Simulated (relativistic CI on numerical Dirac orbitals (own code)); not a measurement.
# Line list: Electric-dipole lines, Bk XIX

Method of calculation: Dirac-Coulomb-Breit CI, separate exchange-only KLI orbitals for each configuration, model QED (radiative potential, 1s self-energy scaled to tabulated hydrogen-like ionisation energies), unscaled Slater integrals (own radial code, finite nucleus).

CI space (outside the closed core [Xe] 4f14): 5d10 6s, 5d10 5f, 5d10 6p, 5d10 6d, 5d9 6s 5f, 5d10 6f, 5d9 6s2, 5d10 6g, 5d10 7s, 5d10 5g, 5d9 6s 5g. Double excitations out of closed p, d and f shells are left out; levels of such configurations are missing from the list, as are those of other unlisted configurations, and high levels can miss mixing partners.

| λ vac (Å) | Lower | Upper | A (s⁻¹) | E lower (cm⁻¹) | E upper (cm⁻¹) |
| --- | --- | --- | --- | --- | --- |
| 71.558 | 5d10 6s 2S_1/2 [1] | 5d9 6s 5f 2P°_3/2 [53] | 6.87e+12 | 0 | 1397475 |
| 71.565 | 5d10 6s 2S_1/2 [1] | 5d9 6s 5f 2P°_1/2 [52] | 6.84e+12 | 0 | 1397332 |
| 100.77 | 5d9 6s 5f 4H°_7/2 [34] | 5d9 6s 5g 4I_9/2 [81] | 6.52e+11 | 1148763 | 2141159 |
| 100.94 | 5d9 6s 5f 4P°_5/2 [13] | 5d9 6s 5g 4D_7/2 [61] | 3.15e+11 | 1043965 | 2034698 |
| 101.13 | 5d9 6s 5f 2H°_9/2 [15] | 5d9 6s 5g 2I_11/2 [63] | 6.25e+11 | 1051244 | 2040105 |
| 101.24 | 5d9 6s 5f 2H°_9/2 [35] | 5d9 6s 5g 4I_11/2 [82] | 4.81e+11 | 1156857 | 2144627 |
| 101.36 | 5d9 6s 5f 4F°_7/2 [18] | 5d9 6s 5g 4G_9/2 [65] | 3.63e+11 | 1059026 | 2045570 |
| 101.37 | 5d9 6s 5f 2F°_5/2 [24] | 5d9 6s 5g 2G_7/2 [74] | 4.53e+11 | 1074390 | 2060854 |
| 101.43 | 5d9 6s 5f 4H°_11/2 [14] | 5d9 6s 5g 4I_13/2 [60] | 5.67e+11 | 1047848 | 2033728 |
| 101.57 | 5d9 6s 5f 2G°_7/2 [22] | 5d9 6s 5g 2H_9/2 [72] | 4.20e+11 | 1070456 | 2054995 |
| 101.94 | 5d9 6s 5f 4G°_9/2 [20] | 5d9 6s 5g 4G_11/2 [68] | 2.71e+11 | 1066586 | 2047528 |
| 102.60 | 5d9 6s 5f 4F°_9/2 [25] | 5d9 6s 5g 2H_11/2 [71] | 3.43e+11 | 1080367 | 2054993 |
| 102.65 | 5d10 5f 2F°_5/2 [2] | 5d10 5g 2G_7/2 [39] | 6.30e+11 | 186482 | 1160650 |
| 102.71 | 5d9 6s 5f 2H°_11/2 [23] | 5d9 6s 5g 2I_13/2 [66] | 5.49e+11 | 1072252 | 2045832 |
| 102.75 | 5d9 6s 5f 4H°_13/2 [16] | 5d9 6s 5g 4I_15/2 [59] | 6.58e+11 | 1054309 | 2027500 |
| 102.83 | 5d9 6s 5f 2H°_9/2 [45] | 5d9 6s 5g 2I_11/2 [87] | 4.76e+11 | 1183794 | 2156276 |
| 103.16 | 5d9 6s 5f 2H°_11/2 [42] | 5d9 6s 5g 2I_13/2 [84] | 6.49e+11 | 1179248 | 2148649 |
| 103.22 | 5d9 6s 5f 2F°_7/2 [27] | 5d9 6s 5g 2G_9/2 [73] | 5.10e+11 | 1090032 | 2058827 |
| 103.31 | 5d9 6s 5f 2G°_9/2 [47] | 5d9 6s 5g 2H_11/2 [89] | 5.88e+11 | 1196085 | 2164030 |
| 103.47 | 5d9 6s 5f 2G°_9/2 [29] | 5d9 6s 5g 2H_11/2 [76] | 5.12e+11 | 1100049 | 2066526 |
| 103.50 | 5d9 6s 5f 4G°_11/2 [26] | 5d9 6s 5g 4H_13/2 [70] | 5.54e+11 | 1086318 | 2052524 |
| 103.89 | 5d9 6s 5f 2F°_5/2 [30] | 5d9 6s 5g 2G_7/2 [75] | 4.76e+11 | 1101014 | 2063526 |
| 104.75 | 5d10 5f 2F°_7/2 [3] | 5d10 5g 2G_9/2 [38] | 6.28e+11 | 205343 | 1160001 |
| 172.95 | 5d10 6p 2P°_1/2 [4] | 5d10 6d 2D_3/2 [6] | 1.67e+11 | 236339 | 814545 |
| 216.17 | 5d10 6d 2D_3/2 [6] | 5d10 6f 2F°_5/2 [50] | 1.48e+11 | 814545 | 1277153 |
| 223.23 | 5d10 6s 2S_1/2 [1] | 5d10 6p 2P°_3/2 [5] | 5.55e+10 | 0 | 447967 |
| 229.39 | 5d10 6d 2D_5/2 [7] | 5d10 6f 2F°_7/2 [51] | 1.37e+11 | 849961 | 1285893 |
| 242.50 | 5d10 6f 2F°_5/2 [50] | 5d10 6g 2G_7/2 [54] | 1.34e+11 | 1277153 | 1689516 |
| 247.43 | 5d10 6f 2F°_7/2 [51] | 5d10 6g 2G_9/2 [55] | 1.34e+11 | 1285893 | 1690055 |
| 248.76 | 5d10 6p 2P°_3/2 [5] | 5d10 6d 2D_5/2 [7] | 8.35e+10 | 447967 | 849961 |

Terms are leading LS components. Brackets give the number of a level in order of energy, since labels repeat. The list gives strong lines, with weight on those to low levels, without lines whose two gauges differ by over a factor of 2.5. Levels whose partners in the same complex of configurations lie outside the list can be far off, and so can their lines. Rates are taken at the computed energies, electric ones in the length gauge.

At this charge transitions that keep the count of f electrons are usually good to a few per cent. Levels that differ in their count of f electrons can be misplaced by several ten thousand cm⁻¹, since the correlation energy of f electrons is missing or only estimated; rates across such gaps can be off by orders of magnitude.

LS names give the leading component of a level, which can be under half, so a name can repeat, a term be missing and a line seem to break the LS rules.

The calculation behind this took 0.78 s of wall time on one thread of Intel Xeon 6975P-C (Granite Rapids). The host was shared with other jobs.
